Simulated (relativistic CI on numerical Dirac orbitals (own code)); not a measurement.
Forbidden lines of Og XCII

Computed by Dirac-Coulomb-Breit CI, orbitals from a KLI potential per configuration, model QED, unscaled Slater integrals (own radial code, finite nucleus).

Configurations in the expansion (outside the closed core [Ne]): 3s2 3p6 3d9, 3s2 3p5 3d10, 3s 3p6 3d10, 3s2 3p6 3d8 4s, 3s2 3p6 3d8 4p, 3s2 3p6 3d8 4d, 3s2 3p6 3d7 4s2, 3s2 3p5 3d9 4s, 3s2 3p4 3d10 4s, 3s2 3p6 3d8 4f, 3s2 3p6 3d7 4s 4p, 3s2 3p4 3d10 4p, 3s2 3p5 3d9 4p, 3s2 3p6 3d7 4s 4d, 3s2 3p4 3d10 4d, 3s2 3p6 3d7 4p2. Levels of other configurations are missing.

```csv
λ vac (Å),Lower,Upper,Type,A (s⁻¹),E lower (10³ cm⁻¹),E upper (10³ cm⁻¹)
1.7592,3s2 3p6 3d9 2D_5/2 [1],3s2 3p6 3d8 4d 2D_3/2 [163],E2,1.48e+11,0.0,56842.8
1.7624,3s2 3p6 3d9 2D_5/2 [1],3s2 3p6 3d8 4d 4G_9/2 [160],E2,1.22e+11,0.0,56741.1
1.7633,3s2 3p6 3d9 2D_5/2 [1],3s2 3p6 3d8 4d 2P_1/2 [158],E2,1.73e+11,0.0,56711.5
1.8264,3s2 3p6 3d9 2D_5/2 [1],3s2 3p6 3d8 4f 2G°_9/2 [128],M2,1.21e+11,0.0,54751.1
1.8274,3s2 3p6 3d9 2D_5/2 [1],3s2 3p6 3d8 4f 2P°_1/2 [126],M2,2.09e+11,0.0,54721.4
1.9118,3s2 3p6 3d9 2D_5/2 [1],3s2 3p6 3d8 4d 2D_5/2 [96],E2,4.24e+11,0.0,52306.7
1.9208,3s2 3p6 3d9 2D_5/2 [1],3s2 3p6 3d8 4d 2P_3/2 [90],E2,1.03e+12,0.0,52060.7
1.9215,3s2 3p6 3d9 2D_5/2 [1],3s2 3p6 3d8 4d 2P_1/2 [89],E2,4.52e+11,0.0,52043.9
1.9240,3s2 3p6 3d9 2D_5/2 [1],3s2 3p6 3d8 4d 2F_7/2 [85],E2,4.35e+11,0.0,51975.6
1.9249,3s2 3p6 3d9 2D_3/2 [2],3s2 3p6 3d8 4d 4D_7/2 [165],E2,2.37e+11,4899.7,56851.8
1.9256,3s2 3p6 3d9 2D_5/2 [1],3s2 3p6 3d8 4d 2D_5/2 [84],E2,4.68e+11,0.0,51931.6
1.9272,3s2 3p6 3d9 2D_5/2 [1],3s2 3p6 3d8 4d 2G_9/2 [83],E2,7.50e+11,0.0,51888.5
1.9276,3s2 3p6 3d9 2D_3/2 [2],3s2 3p6 3d8 4d 2D_3/2 [162],E2,4.41e+11,4899.7,56777.8
1.9288,3s2 3p6 3d9 2D_3/2 [2],3s2 3p6 3d8 4d 4F_7/2 [161],E2,1.78e+11,4899.7,56746.3
1.9298,3s2 3p6 3d9 2D_3/2 [2],3s2 3p6 3d8 4d 2F_5/2 [159],E2,6.30e+10,4899.7,56719.6
1.9301,3s2 3p6 3d9 2D_3/2 [2],3s2 3p6 3d8 4d 2P_1/2 [158],E2,1.50e+11,4899.7,56711.5
1.9301,3s2 3p6 3d9 2D_5/2 [1],3s2 3p6 3d8 4d 2P_3/2 [80],E2,4.58e+11,0.0,51810.8
2.1071,3s2 3p6 3d9 2D_5/2 [1],3s2 3p5 3d9 4p 2P_1/2 [53],E2,9.41e+11,0.0,47458.2
2.1073,3s2 3p6 3d9 2D_5/2 [1],3s2 3p5 3d9 4p 2D_3/2 [52],E2,4.10e+11,0.0,47453.4
2.1148,3s2 3p6 3d9 2D_5/2 [1],3s2 3p5 3d9 4p 2F_7/2 [51],E2,7.37e+11,0.0,47286.5
2.1165,3s2 3p6 3d9 2D_5/2 [1],3s2 3p5 3d9 4p 4P_5/2 [50],E2,3.54e+11,0.0,47247.3
2.1179,3s2 3p6 3d9 2D_3/2 [2],3s2 3p5 3d9 4p 2G_7/2 [92],E2,8.45e+11,4899.7,52117.0
2.1237,3s2 3p6 3d9 2D_3/2 [2],3s2 3p5 3d9 4p 4F_5/2 [86],E2,5.91e+11,4899.7,51988.1
2.1256,3s2 3p6 3d9 2D_5/2 [1],3s2 3p5 3d9 4p 2F_5/2 [49],E2,5.28e+11,0.0,47046.3
2.1258,3s2 3p6 3d9 2D_5/2 [1],3s2 3p5 3d9 4p 2P_3/2 [48],E2,4.22e+11,0.0,47042.2
2.1321,3s2 3p6 3d9 2D_5/2 [1],3s2 3p5 3d9 4p 2G_9/2 [47],E2,8.35e+11,0.0,46902.5
2.1332,3s2 3p6 3d9 2D_5/2 [1],3s2 3p5 3d9 4p 4D_7/2 [46],E2,9.76e+10,0.0,46878.5
2.1332,3s2 3p6 3d9 2D_5/2 [1],3s2 3p5 3d9 4p 4D_7/2 [46],M1,1.25e+11,0.0,46878.5
2.5074,3s2 3p6 3d9 2D_5/2 [1],3s2 3p6 3d8 4s 2P_1/2 [21],E2,1.34e+11,0.0,39882.1
2.5097,3s2 3p6 3d9 2D_5/2 [1],3s2 3p6 3d8 4s 4P_3/2 [20],E2,9.66e+10,0.0,39845.4
2.5133,3s2 3p6 3d9 2D_5/2 [1],3s2 3p6 3d8 4s 2G_9/2 [18],E2,1.35e+11,0.0,39788.8
2.5158,3s2 3p6 3d9 2D_5/2 [1],3s2 3p6 3d8 4s 4P_5/2 [16],E2,1.03e+11,0.0,39748.1
2.5178,3s2 3p6 3d9 2D_3/2 [2],3s2 3p6 3d8 4s 2F_5/2 [32],E2,2.26e+11,4899.7,44617.3
2.5253,3s2 3p6 3d9 2D_5/2 [1],3s2 3p6 3d8 4s 4F_7/2 [14],E2,1.05e+11,0.0,39598.5
2.8417,3s2 3p6 3d9 2D_5/2 [1],3s2 3p6 3d8 4s 2S_1/2 [8],E2,1.30e+11,0.0,35190.4
2.8586,3s2 3p6 3d9 2D_3/2 [2],3s2 3p6 3d8 4s 2P_1/2 [21],E2,1.49e+11,4899.7,39882.1
2.8645,3s2 3p6 3d9 2D_3/2 [2],3s2 3p6 3d8 4s 2G_7/2 [19],E2,1.44e+11,4899.7,39809.4
2.8669,3s2 3p6 3d9 2D_5/2 [1],3s2 3p6 3d8 4s 2D_3/2 [7],E2,1.95e+11,0.0,34880.6
2.8681,3s2 3p6 3d9 2D_3/2 [2],3s2 3p6 3d8 4s 4P_3/2 [17],E2,9.24e+10,4899.7,39765.7
2.8695,3s2 3p6 3d9 2D_5/2 [1],3s2 3p6 3d8 4s 2D_5/2 [6],E2,7.36e+10,0.0,34849.7
2.8779,3s2 3p6 3d9 2D_5/2 [1],3s2 3p6 3d8 4s 2F_7/2 [5],E2,2.43e+11,0.0,34747.4
2.8803,3s2 3p6 3d9 2D_3/2 [2],3s2 3p6 3d8 4s 4F_5/2 [15],E2,1.10e+11,4899.7,39618.1
5.6590,3s2 3p6 3d8 4p 2G°_9/2 [10],3s2 3p6 3d8 4f 2I°_13/2 [114],E2,5.00e+10,36407.5,54078.5
5.8451,3s2 3p6 3d8 4s 4F_7/2 [14],3s2 3p6 3d8 4d 4H_11/2 [157],E2,6.11e+10,39598.5,56706.8
5.8469,3s2 3p6 3d8 4s 4F_9/2 [4],3s2 3p6 3d8 4d 4H_13/2 [79],E2,6.14e+10,34690.2,51793.2
```

Terms are leading LS components. Brackets give the number of a level in order of energy, since labels repeat. The list gives strong lines, with weight on those to low levels, among the lowest 200 of 1178 levels, so that lines to higher ones, which can be the strongest, are missing. Levels whose partners in the same complex of configurations lie outside the list can be far off, and so can their lines. Rates are taken at the computed energies, electric ones in the length gauge.

At this charge energies of transitions that change n are usually good to better than 1 %, and those within a shell (Δn = 0) to a few per cent.

LS names give the leading component of a level, which can be under half, so a name can repeat, a term be missing and a line seem to break the LS rules.

The run behind this took 0.89 s on one thread (processor not recorded).
